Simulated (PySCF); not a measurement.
Stretching SrAt

Set-up: PySCF, scalar-relativistic core potentials, basis sets Sr def2-SVP with ECP28, At def2-SVP with ECP60. Energies in eV from Sr + At in their ground configurations at the same level. State: ²Σ⁺ (doublet), unpaired electrons σ ↑.

All columns are PBE0. A positive dipole means Sr(−)At(+).

```
R (Å)  E (eV)  μ (D)  Mulliken charge on Sr (basis-dependent)  HOMO (eV)  LUMO (eV)  Mayer bond order  ⟨S²⟩
2.662  -2.219  -3.53                                     0.25      -3.92      -1.99              1.29  0.75
2.785  -2.644  -3.92                                     0.31      -4.02      -2.08              1.20  0.75
2.909  -2.869  -4.39                                     0.36      -4.13      -2.18              1.13  0.75
3.002  -2.946  -4.79                                     0.39      -4.21      -2.26              1.08  0.75
3.095  -2.964  -5.21                                     0.41      -4.29      -2.33              1.03  0.75
3.188  -2.940  -5.66                                     0.44      -4.37      -2.41              0.99  0.75
3.312  -2.859  -6.28                                     0.47      -4.47      -2.52              0.95  0.75
3.466  -2.708  -7.09                                     0.50      -4.60      -2.65              0.90  0.75
3.652  -2.484  -8.07                                     0.52      -4.73      -2.81              0.85  0.75
3.900  -2.161  -9.35                                     0.55      -4.90      -3.02              0.80  0.75
```

A fit through these points gives, at Re = 3.084 Å, μ = -5.16 D and dμ/dR = -4.68 D/Å; the reduced mass is 61.97 u.

Question: How strong is the fundamental in the double-harmonic approximation, I = 42.26·(dμ/dR)²/μred km/mol?

Answer: I = 42.26·(-4.68)²/61.97 = 14.9 km/mol at PBE0.

Spin–orbit coupling is left out, which matters for elements this heavy, above all for dissociation energies. The state was picked by a PBE0 search and need not be the measured ground state.
